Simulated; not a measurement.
(Me2Ga-mu-Br)2 (C₄H₁₂Br₂Ga₂), 20 atoms. Hardware: 4 threads of Arm Neoverse V2 on a shared host.

The 6-31G sets use Cartesian d functions. Correlated methods freeze 40 core orbitals; core or outer-core shells of Ga, Br are correlated, in sets that lack core-valence functions.

Question: How many basis functions does each of these runs have, and roughly what does it cost? PBE-D4/def2-TZVP, charge 1 doublet at the geometry of the charge 0 singlet, energy, from earlier orbitals; PBE-D4/def2-TZVP, charge 0 triplet at the geometry of the charge 0 singlet, energy, from earlier orbitals; B3LYP-D4/def2-TZVP, charge 0 singlet, energy, from earlier orbitals; B3LYP-D4/6-31G, charge 0 singlet, energy; r2SCAN-D4/def2-TZVP, charge 0 singlet, energy, from earlier orbitals; PBE-D4/def2-SVP, charge 0 singlet, energy, from earlier orbitals; B2PLYP/def2-TZVP, charge 0 singlet, energy, from earlier orbitals; PBE0-D4/def2-TZVP, charge 0 singlet, energy and forces, from earlier orbitals; r2SCAN-D4/def2-SVP, charge 0 singlet, relaxation, 5 steps; RPA@PBE/def2-SVP, charge 0 singlet, energy, from earlier orbitals; PBE0-D4/def2-TZVP, charge 0 triplet at the geometry of the charge 0 singlet, energy; r2SCAN-D4/def2-TZVP, charge 0 triplet at the geometry of the charge 0 singlet, energy, from earlier orbitals.

Answer: Other jobs shared the machine, so times can vary by a factor of up to 3. A dash marks memory too small to be measured apart from the calling script's.

```json
{"run": "PBE-D4/def2-SVP, charge 0 singlet, energy, from earlier orbitals", "functions": "244", "fitting or Cholesky vectors": "2728", "wall time": "5.5 s", "peak host memory (GiB)": "–"}
{"run": "B3LYP-D4/6-31G, charge 0 singlet, energy", "functions": "176", "fitting or Cholesky vectors": "1922", "wall time": "7 s", "peak host memory (GiB)": "0.79"}
{"run": "PBE-D4/def2-TZVP, charge 1 doublet at the geometry of the charge 0 singlet, energy, from earlier orbitals", "functions": "388", "fitting or Cholesky vectors": "2736", "wall time": "19 s", "peak host memory (GiB)": "1.2"}
{"run": "RPA@PBE/def2-SVP, charge 0 singlet, energy, from earlier orbitals", "functions": "244", "fitting or Cholesky vectors": "2464", "wall time": "21 s", "peak host memory (GiB)": "0.88"}
{"run": "r2SCAN-D4/def2-TZVP, charge 0 singlet, energy, from earlier orbitals", "functions": "388", "fitting or Cholesky vectors": "2736", "wall time": "22 s", "peak host memory (GiB)": "1.1"}
{"run": "B3LYP-D4/def2-TZVP, charge 0 singlet, energy, from earlier orbitals", "functions": "388", "fitting or Cholesky vectors": "2880", "wall time": "27 s", "peak host memory (GiB)": "2.6"}
{"run": "r2SCAN-D4/def2-SVP, charge 0 singlet, relaxation, 5 steps", "functions": "244", "fitting or Cholesky vectors": "2728", "wall time": "40 s", "peak host memory (GiB)": "–"}
{"run": "B2PLYP/def2-TZVP, charge 0 singlet, energy, from earlier orbitals", "functions": "388", "fitting or Cholesky vectors": "2687", "wall time": "43 s", "peak host memory (GiB)": "2.2"}
{"run": "PBE0-D4/def2-TZVP, charge 0 singlet, energy and forces, from earlier orbitals", "functions": "388", "fitting or Cholesky vectors": "2900", "wall time": "45 s", "peak host memory (GiB)": "2.6"}
{"run": "PBE-D4/def2-TZVP, charge 0 triplet at the geometry of the charge 0 singlet, energy, from earlier orbitals", "functions": "388", "fitting or Cholesky vectors": "2736", "wall time": "63 s", "peak host memory (GiB)": "2.6"}
{"run": "PBE0-D4/def2-TZVP, charge 0 triplet at the geometry of the charge 0 singlet, energy", "functions": "388", "fitting or Cholesky vectors": "2687", "wall time": "2.4 min", "peak host memory (GiB)": "3.4"}
{"run": "r2SCAN-D4/def2-TZVP, charge 0 triplet at the geometry of the charge 0 singlet, energy, from earlier orbitals", "functions": "388", "fitting or Cholesky vectors": "2736", "wall time": "3.2 min", "peak host memory (GiB)": "2.8"}
```
